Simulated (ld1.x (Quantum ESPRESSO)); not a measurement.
**PBEsol TM dataset for Pb, scalar-relativistic all-electron reference.**

The input file (ld1.x (Quantum ESPRESSO) 7.5):

```
&input
   title='Pb', zed=82., rel=1, dft='PBESOL', iswitch=3,
   config='[Xe] 4f14 5d10 6s1 6p3',
   nld=3, rlderiv=2.15, eminld=-4.0, emaxld=5.0, deld=0.02
 /
 &inputp
   pseudotype=2, tm=.true., lloc=-1, rcloc=1.70,
   nlcc=.true., new_core_ps=.true., rcore=0.90,
   file_pseudopw='Pb.UPF', file_wfcaegen='ae.wfc', file_wfcncgen='nc.wfc', file_beta='beta', file_chi='chi'
 /
3
6S  1  0   1.00   0.00  1.95  1.95  0.0
6P  2  1   3.00   0.00  1.85  1.85  0.0
5D  3  2  10.00   0.00  1.85  1.85  0.0
 &test
   configts(1)='5d10 6s1 6p3'
 /
```

Command:

```bash
ld1.x < Pb.in > Pb.out
```

Resulting log (shortened: banner, matrices, multipoles, cross overlaps and the repeated all-electron block are left out):

```
Program LD1 v.7.5
     --------------------------- All-electron run ----------------------------

     Pb
     scalar relativistic calculation

     atomic number is 82.00
     dft =PBESOL   lsd =0 sic =0 latt =0  beta=0.20 tr2=1.0E-14
     Exchange-correlation= PBESOL
                           (   1   4  10   8   0   0   0)
     mesh =1281 r(mesh) =  98.81810 a.u. xmin = -7.00 dx = 0.01250
     1 Ry =  13.60569312 eV, c = 137.03599908

     n l     nl                  e(Ry)          e(Ha)          e(eV)
     1 0     1S 1( 2.00)     -6475.9758     -3237.9879    -88110.1400
     2 0     2S 1( 2.00)     -1158.4240      -579.2120    -15761.1620
     2 1     2P 1( 6.00)      -993.6118      -496.8059    -13518.7777
     3 0     3S 1( 2.00)      -278.1703      -139.0852     -3784.7004
     3 1     3P 1( 6.00)      -230.9274      -115.4637     -3141.9267
     4 0     4S 1( 2.00)       -63.0560       -31.5280      -857.9203
     4 1     4P 1( 6.00)       -47.5761       -23.7880      -647.3057
     3 2     3D 1(10.00)      -182.7709       -91.3854     -2486.7242
     5 0     5S 1( 2.00)       -10.7322        -5.3661      -146.0186
     5 1     5P 1( 6.00)        -6.4409        -3.2205       -87.6335
     4 2     4D 1(10.00)       -29.6746       -14.8373      -403.7430
     4 3     4F 1(14.00)        -9.9054        -4.9527      -134.7704
     5 2     5D 1(10.00)        -1.6802        -0.8401       -22.8607
     6 0     6S 1( 1.00)        -0.9706        -0.4853       -13.2062
     6 1     6P 1( 3.00)        -0.3121        -0.1560        -4.2461

     final scf error:  4.7E-15 reached in  32 iterations

     Etot =  -41751.997463 Ry,  -20875.998731 Ha, -568064.864748 eV

     Ekin =   47204.218918 Ry,   23602.109459 Ha,  642246.116706 eV
     Encl = -104262.572294 Ry,  -52131.286147 Ha,-1418564.562847 eV
     Eh   =   16067.822440 Ry,    8033.911220 Ha,  218613.861278 eV
     Exc  =    -761.466527 Ry,    -380.733263 Ha,  -10360.279886 eV

     normalization and overlap integrals

     s(1S/1S) =  1.000000  <r> =   0.0160  <r2> =    0.0004  r(max) =   0.0099
     s(2S/2S) =  1.000000  <r> =   0.0676  <r2> =    0.0054  r(max) =   0.0575
     s(2P/2P) =  1.000000  <r> =   0.0614  <r2> =    0.0046  r(max) =   0.0476
     s(3S/3S) =  1.000000  <r> =   0.1746  <r2> =    0.0349  r(max) =   0.1622
     s(3P/3P) =  1.000000  <r> =   0.1765  <r2> =    0.0361  r(max) =   0.1622
     s(4S/4S) =  1.000000  <r> =   0.3843  <r2> =    0.1666  r(max) =   0.3609
     s(4P/4P) =  1.000000  <r> =   0.4101  <r2> =    0.1911  r(max) =   0.3842
     s(3D/3D) =  1.000000  <r> =   0.1600  <r2> =    0.0299  r(max) =   0.1311
     s(5S/5S) =  1.000000  <r> =   0.8531  <r2> =    0.8154  r(max) =   0.7932
     s(5P/5P) =  1.000000  <r> =   0.9764  <r2> =    1.0754  r(max) =   0.8766
     s(4D/4D) =  1.000000  <r> =   0.4311  <r2> =    0.2145  r(max) =   0.3890
     s(4F/4F) =  1.000000  <r> =   0.4539  <r2> =    0.2467  r(max) =   0.3476
     s(5D/5D) =  1.000000  <r> =   1.2983  <r2> =    1.9621  r(max) =   1.0707
     s(6S/6S) =  1.000000  <r> =   2.2742  <r2> =    5.8665  r(max) =   1.9509
     s(6P/6P) =  1.000000  <r> =   3.2141  <r2> =   11.9765  r(max) =   2.6007

     ------------------------ End of All-electron run ------------------------

     --------------------- Generating NC pseudopotential ---------------------

      Generating local potential from pseudized AE potential:
      Matching radius rcloc =   1.7000

      Local pseudo, rcloc= 1.679 Estimated cut-off energy=     8.93 Ry

      Computing core charge for nlcc:

       r > 0.91 : true rho core
      Core charge pseudized with two Bessel functions
      Integrated core pseudo-charge :  20.19

      Wfc   6S  rcut= 1.951  Using Troullier-Martins method

      Wfc   6P  rcut= 1.856  Using Troullier-Martins method

      Wfc   5D  rcut= 1.856  Using Troullier-Martins method

     ------------------- End of pseudopotential generation -------------------

     Computing logarithmic derivative in   2.14266
     Computing logarithmic derivative in   2.14266
     Computing the partial wave expansion
     R is outside the sphere for l=    0 j= 0.00
     R is outside the sphere for l=    1 j= 0.00
     R is outside the sphere for l=    2 j= 0.00

     ---------------------- Testing the pseudopotential ----------------------

     Pb
     scalar relativistic calculation

     atomic number is 82.00   valence charge is 14.00
     dft =PBESOL   lsd =0 sic =0 latt =0  beta=0.20 tr2=1.0E-14
     mesh =1281 r(mesh) =  98.81810 xmin = -7.00 dx = 0.01250

     n l     nl             e AE (Ry)        e PS (Ry)    De AE-PS (Ry)
     3 2     5D   1(10.00)       -1.68023       -1.68023        0.00000
     1 0     6S   1( 1.00)       -0.97064       -0.97064        0.00000
     2 1     6P   1( 3.00)       -0.31208       -0.31208       -0.00001

     eps = 9.8E-15  iter = 11

     Etot =  -41751.997463 Ry,  -20875.998731 Ha, -568064.864748 eV
     Etotps =  -173.037600 Ry,     -86.518800 Ha,   -2354.296479 eV

     Ekin =      72.326929 Ry,      36.163465 Ha,     984.058002 eV
     Encl =    -269.264499 Ry,    -134.632249 Ha,   -3663.530140 eV
     Ehrt =     104.685473 Ry,      52.342737 Ha,    1424.318420 eV
     Ecxc =     -73.011137 Ry,     -36.505569 Ha,    -993.367129 eV
     (Ecc =     -52.232829 Ry,     -26.116415 Ha,    -710.663845 eV)
     Epseu=      -7.774366 Ry,      -3.887183 Ha,    -105.775633 eV

     ---------------------- End of pseudopotential test ----------------------
```

Note: ghost states, extra bound levels that the all-electron valence spectrum of the same l lacks: s at -80.8 eV, p at -5.5 eV. A true bound ghost makes a file unfit for plane-wave use.

Generation and configuration tests took about 2.1 s on one core of a shared server CPU.
